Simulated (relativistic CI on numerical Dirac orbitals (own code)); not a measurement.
Sensitivity of the levels of No83+ to α and to the nuclear radius

Method of calculation: Dirac-Coulomb-Breit CI, separate exchange-only KLI orbitals for each configuration, derivatives by finite differences, unscaled Slater integrals, QED left out (own radial code, finite nucleus).

CI space (outside the closed core [Ne]): 3s2.3p6.3d, 3s2.3p5.3d2, 3s2.3p4.3d3, 3s.3p6.3d2, 3p6.3d3, 3s.3p5.3d3, 3s2.3p6.4s, 3s2.3p6.4p. Levels of other configurations are missing.

With x = (α/α₀)² − 1 an excitation energy changes as ω = ω₀ + qx; K = 2q/ω₀ is the relative enhancement. Terms are leading LS components, so labels can repeat. The field-shift factor is F = δν/δ⟨r²⟩ for the transition from the lowest level.

Lowest level 3s2.3p6.3d 2D_3/2.

```tsv
Level	ω₀ (cm⁻¹)	q (cm⁻¹)	K	F (GHz/fm²)
3s2.3p6.3d 2D_5/2	2754384	2.872e+06	2.09	373
3s2.3p5.3d2 4D°_3/2	3220361	355800	0.221	251
3s2.3p5.3d2 4D°_1/2	3282312	384300	0.234	256
3s2.3p5.3d2 4F°_5/2	3306039	346700	0.21	259
3s2.3p5.3d2 2G°_7/2	3315884	323200	0.195	262
3s2.3p5.3d2 2P°_3/2	3635415	390300	0.215	269
3s2.3p5.3d2 4D°_5/2	5891376	3.21e+06	1.09	627
3s2.3p5.3d2 4G°_9/2	5932737	3.174e+06	1.07	653
3s2.3p5.3d2 4F°_7/2	5984751	3.196e+06	1.07	646
3s2.3p5.3d2 4D°_3/2	6038768	3.221e+06	1.07	621
3s2.3p5.3d2 4P°_5/2	6055005	3.205e+06	1.06	633
3s2.3p5.3d2 2H°_11/2	6057768	3.15e+06	1.04	659
3s2.3p5.3d2 2G°_7/2	6079739	3.187e+06	1.05	632
```

At this charge energies of transitions that change n are usually good to better than 1 %, and those within a shell (Δn = 0) to a few per cent.
